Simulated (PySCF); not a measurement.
Cost against size for one kind of job: TDDFT CAM-B3LYP/def2-SVPD, vertical, gas phase, core orbitals frozen in the response, def2 core potentials past Kr (PySCF 2.14.0, density-fitted response routines); work: 10 singlets by full TDDFT, 4 Tamm–Dancoff triplets, polarisability, ΔSCF ions. Hardware: an Arm Neoverse V1 with one thread (shared host). Times come from a shared host and carry two figures at best.

```csv
species (SMILES),atoms,electrons,basis functions,SCF cycles,wall time
[NH]=[Mo](=[NH])([OH])[OH],9,76,152,14,?
C[C@@]1(C#N)CO1,11,44,163,14,1.9 min
N#CCCC=O,11,44,163,13,63 s
CC(=O)CC#N,11,44,163,14,57 s
ClCC(Cl)(Cl)Cl,8,82,164,12,?
[CH3][Ge@@H]([GeH3])[CH2][SiH3],17,102,236,10,?
```

Q: Estimate the withheld figures.

A: `[NH]=[Mo](=[NH])([OH])[OH]`: 2.2 min; `ClCC(Cl)(Cl)Cl`: 1.9 min; `[CH3][Ge@@H]([GeH3])[CH2][SiH3]`: 6.1 min.

Q: Which species took longest, and how many times the shortest run?

A: `[CH3][Ge@@H]([GeH3])[CH2][SiH3]`, at 6.1 min: about 6.4 times the shortest (57 s).
